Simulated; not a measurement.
Reactions of `FC[CH](F)[GeH3]`.

Gas-phase electronic energies from the program, PBE0-D4/def2-TZVP geometries. CBS: MP2 limit from def2 TZ/QZ plus the TZ coupled-cluster correction, frozen cores. This one scheme is used for every species. For Br, Ge outer-core shells are correlated without core-valence functions, which leaves a few kJ/mol of doubt a bond. Scalar relativity is left out up to krypton. Each species was taken in one conformer, which may not be the lowest.

Problem. Order these by ΔE at CCSD(T)/CBS, lowest first. (Best estimate.)
A. `FC[CH](F)[GeH3]` + `[CH3][AlH][SH]` → `[CH3][AlH][S]CF` + `F[CH2][GeH3]`
B. `FC[CH](F)[GeH3]` + CH₄ → `CC(F)CF` + GeH₄
C. `FC[CH](F)[GeH3]` + `C=C(N)O` → `C=C(N)[O][GeH3]` + `FCCF`
D. `FC[CH](F)[GeH3]` + NH₃ → `N[CH](F)[GeH3]` + `CF`
E. `FC[CH](F)[GeH3]` + `ClCBr` → `Cl[CH]([GeH3])Br` + `FCCF`
F. `FC[CH](F)[GeH3]` + `CO[SiH2]N` → `CO[SiH2][NH][GeH3]` + `FCCF`
G. `FC[CH](F)[GeH3]` + `NB(O)F` → `NB(F)[O][GeH3]` + `FCCF`

Solution. G (-15.0 kcal/mol), C (-12.0 kcal/mol), F (-8.4 kcal/mol), E (-3.2 kcal/mol), B (+0.4 kcal/mol), D (+3.9 kcal/mol), A (+7.8 kcal/mol).

Largest T1 diagnostic: 0.012, for `C=C(N)[O][GeH3]`.

Wall-clock times of runs on species here: PBE0-D4/def2-TZVP vibrational analysis (12 runs), 1.7 s to 2.6 min each. They ran on 2 to 4 threads of various AMD EPYC and Arm Neoverse processors (where recorded). Some shared hosts; development build.
